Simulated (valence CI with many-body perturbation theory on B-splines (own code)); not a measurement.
Values are calculated unless marked as measured or tabulated.
**Run record, Fr LXV**

The program does CI of the valence electrons with many-body perturbation theory for a frozen closed Dirac-Fock core.

Command, and the settings that its task file holds:

```sh
python run_cv.py task.json out
```

```
atom Fr  Z=87  mass_number=223  rms_radius_fm=5.6951
core [Ar]
valence 4d5
avg = 1
basis = S
breit = 1
cap = 10000
capref = 1200
cscale = 1
de = 0.0
dress = 0
eps = 2e-08
extrap = 1
h = 0.27
hh = 1
l2 = 3
lcore = 6
maxit = 60
n2 = 5
natural = 1
nlev = 21
nno = [3, 3, 3, 3, 1]
nroot = 26
nsp = [3, 3, 2, 2, 0]
pt2 = 1
qed = 1
rpa = 1
s1 = 1
s2 = 1
s3 = 1
screen = 1
tol = 2e-05
whole = 1
```

Question: What became of the run, and why?

Answer: It gave no result: the start configuration must fill the lowest shells above the core. The program said: "4d is not the lowest shell of its kind above the core".

The calculation behind this lasted 0.1 s of wall time on one thread of Intel Xeon 6975P-C (Granite Rapids). The host was shared with other jobs.
